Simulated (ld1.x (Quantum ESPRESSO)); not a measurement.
**Transferability test, TM potential for K (Z = 19)**

```
Element                 : potassium
Generator               : ld1.x (Quantum ESPRESSO) 7.5
Type                    : norm-conserving Troullier–Martins (Kleinman–Bylander form)
Functional              : LDA (PZ)
Relativity              : fully relativistic
Frozen core             : [Ne]
Valence charge          : 9
Reference configuration : 3s2 3p6 4s1 4p0
Partial waves           : 3s (bound): rc 1.80 bohr; 3p (bound): rc 1.30 bohr; 3d channel at 0.35 Ry: rc 1.50 bohr
Local potential         : all-electron potential smoothed inside 1.05 bohr (lloc = -1)
Core correction         : Bessel-smoothed model core inside 1.30 bohr
```

Open shells are filled in proportion to 2j + 1 (rel_dist='average').

Occupied shells without a wave of their own: 4s. They enter only through the test configuration that unscreens the potential, and ld1.x also counts them in the model core charge.

Energies are relative to the spin-unpolarised reference configuration 3s2 3p6 4s1 4p0; without spin polarisation the order of configurations can differ from experiment.

ld1.x takes every shell without a wave as core, so the model core holds the 4s electrons as well and exchange and correlation see them twice. This cancels in the reference configuration, but the file is broken for other ones, and its errors say nothing about a proper core correction.

```json
{"valence configuration": "3s2 3p6 4s0 4p0", "charge": "+1", "ΔE all-electron (eV)": "4.407", "error AE − PS (meV)": "-440"}
{"valence configuration": "3s2 3p6 4s0.5 4p0", "charge": "+0.5", "ΔE all-electron (eV)": "1.710", "error AE − PS (meV)": "-116"}
{"valence configuration": "3s2 3p6 4s0 4p1", "charge": "0", "ΔE all-electron (eV)": "1.630", "error AE − PS (meV)": "-171"}
{"valence configuration": "3s2 3p5 4s1 4p0", "charge": "+1", "ΔE all-electron (eV)": "24.963", "error AE − PS (meV)": "+101"}
{"valence configuration": "3s1 3p6 4s1 4p0", "charge": "+1", "ΔE all-electron (eV)": "41.828", "error AE − PS (meV)": "+76"}
```

Levels in the configuration 3s2 3p6 4s0 4p0:

```json
{"level": "3s j=1/2", "all-electron (eV)": "-41.353", "pseudo (eV)": "-41.661"}
{"level": "3p j=1/2", "all-electron (eV)": "-25.151", "pseudo (eV)": "-25.445"}
{"level": "3p j=3/2", "all-electron (eV)": "-24.877", "pseudo (eV)": "-25.171"}
```

Time and hardware: the calculation behind this took 0.92 s of wall time on one thread (processor not recorded).
